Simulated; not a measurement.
Reactions of C2H7FOSi2, SMILES `C=C[SiH2]O[SiH2]F`.

Program: an electronic-structure code. Geometries: PBE0-D4/def2-TZVP. ΔE: electronic, gas phase. CCSD(T)/CBS adds triple-zeta CCSD(T) − MP2 to the extrapolated MP2 energy (def2 sets, frozen cores). This one scheme is used for every species. Functionals use def2-TZVPP. B3LYP here is the variant with VWN-RPA as its local correlation; programs differ in this. def2 core potentials past Kr. For Ge, I outer-core shells are correlated without core-valence functions, which leaves a few kJ/mol of doubt a bond. Scalar relativity is left out up to krypton. One conformer a species, not always the lowest.

| reaction | HF/CBS(def2) (eV) | MP2/CBS(def2) (eV) | B3LYP-D4 (eV) | r2SCAN-D4 (eV) | CCSD(T)/CBS(def2) (eV) |
| --- | --- | --- | --- | --- | --- |
| `C=C[SiH2]O[SiH2]F` + `F[SiH](F)S[SiH2]Cl` → `C=C[SiH2]S[SiH](F)F` + `F[SiH2]O[SiH2]Cl` | -0.14 | -0.17 | -0.16 | -0.15 | -0.16 |
| `C=C[SiH2]O[SiH2]F` + `C[S][AlH2]` → `C=C[SiH2][S][AlH2]` + `CO[SiH2]F` | 0.97 | 0.82 | 0.80 | 0.78 | 0.81 |
| `C=C[SiH2]O[SiH2]F` + H₂O → `O[SiH2]O[SiH2]F` + `C=C` | -1.28 | -1.06 | -1.07 | -1.08 | -1.05 |
| `C=C[SiH2]O[SiH2]F` + `N[SiH](Cl)Cl` → `C=C[SiH2]N[SiH](Cl)Cl` + `O[SiH2]F` | 0.76 | 0.46 | 0.50 | 0.51 | 0.49 |
| `C=C[SiH2]O[SiH2]F` + CH₄ → `C[SiH2]O[SiH2]F` + `C=C` | 0.03 | 0.07 | 0.08 | 0.07 | 0.06 |
| `C=C[SiH2]O[SiH2]F` + `[SiH3]OCI` → `F[SiH2]OCI` + `C=C[SiH2]O[SiH3]` | 0.05 | 0.05 | 0.04 | 0.06 | 0.05 |
| `C=C[SiH2]O[SiH2]F` → `C=C[SiH2]O` + `F[SiH]` | 3.59 | 3.68 | 3.41 | 3.64 | 3.49 |
| `C=C[SiH2]O[SiH2]F` + H₂S → `C=C[SiH2]S` + `O[SiH2]F` | 0.72 | 0.46 | 0.55 | 0.47 | 0.51 |
| `C=C[SiH2]O[SiH2]F` + `[SH][GeH3]` → `C=C[SiH2][S][GeH3]` + `O[SiH2]F` | 0.77 | 0.32 | 0.45 | 0.39 | 0.40 |
| `C=C[SiH2]O[SiH2]F` + `S[SiH](Cl)Cl` → `C=C[SiH2]S[SiH](Cl)Cl` + `O[SiH2]F` | 0.76 | 0.29 | 0.38 | 0.35 | 0.37 |

Largest T1 diagnostic: 0.015, for `F[SiH]`.

Wall-clock times of runs on species here (3 to 14 atoms): PBE0-D4/def2-TZVPP single point (26 runs), 0.2 to 6 s each on 2 to 4 threads, plus one NVIDIA H100 GPU for 5 of the runs; PBE0-D4/def2-TZVP vibrational analysis (20 runs), 0.8 s to 4.7 min each on 2 to 4 threads, plus one NVIDIA H100 GPU for 2 of the runs. They ran on various AMD EPYC, Arm Neoverse and Intel Xeon processors (where recorded). Some hosts and some GPUs were shared, and the program was a development build.
